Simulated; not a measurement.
Harmonic frequencies (cm⁻¹) at PBE0-D4/def2-TZVP from the program: 86, 93, 178, 288, 439, 502, 707, 783, 866, 898, 1151, 1182, 1213, 1479, 1495, 1498, 2179, 2254, 3022, 3088, 3131.

Each molecule was computed in one conformer, which needn't be the lowest.

(1) Which molecule is it?
A. `CO[SiH]S`•
B. `CO[SiH2][S]`•
C. `[CH2][InH][CH3]`•
D. `[NH2][Al][O][SiH3]`•

## Answers

(1) B.

Wall-clock times of runs on species here: PBE0-D4/def2-TZVP vibrational analysis (4 runs), 77 s to 1.9 min each. They ran on 4 threads of various AMD EPYC and Arm Neoverse processors. Shared hosts; development build.
